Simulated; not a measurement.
`BC(=O)N=C` + `CNC` → `BN(C)C` + `C=NC=O` at 600 K and 1 bar (ligand exchange at a B–C bond).

Gas-phase electronic energies from the program, PBE0-D4/def2-TZVP geometries. CCSD(T)/CBS adds triple-zeta CCSD(T) − MP2 to the extrapolated MP2 energy (def2 sets, frozen cores). Each species was taken in one conformer, which may not be the lowest. Close contacts that the SMILES don't draw, and that count in the energies: O···B 1.66 Å in `BC(=O)N=C`.

```tsv
species	CCSD(T)/CBS energy (Eh)	H − E (kJ/mol)	S (J/(mol·K))
`BC(=O)N=C`	-233.10780	211.1	377.9
`CNC`	-135.00321	284.6	333.5
`BN(C)C`	-160.43703	327.8	370.0
`C=NC=O`	-207.73730	168.4	333.3
```

H − E and S are ideal-gas, rigid-rotor, harmonic terms from PBE0-D4/def2-TZVP, for one conformer and one mirror image of each species. 1 Eh = 2625.50 kJ/mol, R = 8.31446 J/(mol·K).

Task: By hand: ΔE, ΔH, ΔS and ΔG.

Result: ΔE = (-160.43703) + (-207.73730) − (-233.10780) − (-135.00321) = -0.06332 Eh = -166.2 kJ/mol. Δ(H − E) = 327.8 + 168.4 − 211.1 − 284.6 = 0.5, so ΔH = -165.7 kJ/mol. ΔS = 370.0 + 333.3 − 377.9 − 333.5 = -8.1 J/(mol·K). ΔG = -165.7 − 600 × (-8.1)/1000 = -160.8 kJ/mol.

Task: By hand: the equilibrium constant, and the temperature at which ΔG would vanish if ΔH and ΔS stayed fixed.

Result: log₁₀ K = −ΔG/(RT ln 10) = 14.0. ΔG = 0 at ΔH/ΔS = 20457 K, far beyond where these terms or the molecules hold.

The number of gas molecules stays the same, so ΔS is small and ΔH decides. A doubt of 5 kJ/mol in ΔE shifts log₁₀ K by 0.4 here. Other conformers and mirror images would add mixing entropy, several J/(mol·K) or more a flexible species. These are equilibria of isolated gas molecules and say nothing of rates. Largest T1 diagnostic: 0.018 (customary marks: 0.02 for closed shells, 0.045 for open ones).

Wall times of runs on species here (7 to 12 atoms): PBE0-D4/def2-TZVP relaxation (4 runs), 12 to 45 s each; PBE0-D4/def2-TZVP vibrational analysis (4 runs), 67 s to 5 min each. They ran on 2 threads of Arm Neoverse N1 or Arm Neoverse V2 (where recorded). Some hosts were shared with other jobs. The program was a development build.
